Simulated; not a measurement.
Reactions of C8H15HfNO2 (`C[O][Hf]1234([OH])([N](C)C)[CH]5[CH]1[CH]2[CH]3[CH]54`).

Program: an electronic-structure code. Geometries: PBE0-D4/def2-TZVP. ΔE: electronic, gas phase. CCSD(T)/CBS is the MP2 limit (def2-TZVPP, def2-QZVPP) plus CCSD(T) − MP2 in def2-TZVPP, frozen cores. This one scheme is used for every species. DFT in def2-TZVPP. Elements past krypton have def2 core potentials. For Ge, Hf outer-core shells are correlated without core-valence functions, which leaves a few kJ/mol of doubt a bond. Scalar relativity is left out up to krypton. Each species was taken in one conformer, which may not be the lowest. Close contacts that the SMILES don't draw, and that count in the energies: H···Hf 2.67 Å in `C[O][Hf]1234([F])([N](C)C)[C@H]5[C@@H]1[C@@H]2[C@@H]3[C@H]54`.

```tsv
reaction	B2PLYP (eV)	PBE0-D4 (eV)	CCSD/CBS(def2) (eV)	CCSD(T)/CBS(def2) (eV)
`C[O][Hf]1234([OH])([N](C)C)[C@H]5[C@@H]1[C@@H]2[C@@H]3[C@H]54` + H–F → `C[O][Hf]1234([F])([N](C)C)[C@H]5[C@@H]1[C@@H]2[C@@H]3[C@H]54` + H₂O	-0.69	-0.68	-0.66	-0.65
`C[O][Hf]1234([OH])([N](C)C)[C@H]5[C@@H]1[C@@H]2[C@@H]3[C@H]54` + CH₄ → `C[O][Hf]1234([CH3])([N](C)C)[C@H]5[C@@H]1[C@@H]2[C@@H]3[C@H]54` + H₂O	1.73	1.61	1.60	1.57
`C[O][Hf]1234([OH])([N](C)C)[C@H]5[C@@H]1[C@@H]2[C@@H]3[C@H]54` + `C[CH2][GeH2][SiH3]` → `C[O][Hf]1234([CH3])([N](C)C)[C@H]5[C@@H]1[C@@H]2[C@@H]3[C@H]54` + `O[CH2][GeH2][SiH3]`	2.24	2.18	2.22	2.20
`C[O][Hf]1234([OH])([N](C)C)[C@H]5[C@@H]1[C@@H]2[C@@H]3[C@H]54` + NH₃ → `C[O][Hf]1234([NH2])([N](C)C)[C@H]5[C@@H]1[C@@H]2[C@@H]3[C@H]54` + H₂O	0.67	0.61	0.59	0.58
`C[O][Hf]1234([OH])([N](C)C)[C@H]5[C@@H]1[C@@H]2[C@@H]3[C@H]54` + HCl → `C[O][Hf]1234([Cl])([N](C)C)[C@H]5[C@@H]1[C@@H]2[C@@H]3[C@H]54` + H₂O	-0.60	-0.67	-0.65	-0.67
```

Largest T1 diagnostic: 0.014, for `C[O][Hf]1234([OH])([N](C)C)[C@H]5[C@@H]1[C@@H]2[C@@H]3[C@H]54`.

Wall-clock times of runs on species here (2 to 29 atoms): CCSD(T)/def2-QZVPP single point (5 runs), 0.75 to 10 s each on 2 threads; CCSD(T)/def2-TZVPP single point (12 runs), 0.25 s to 4.4 min each on 2 to 11 threads, plus one NVIDIA H100 GPU for 6 of the runs. They ran on AMD EPYC 7R13 or Arm Neoverse V2 (where recorded). Some hosts and some GPUs were shared, and the program was a development build.
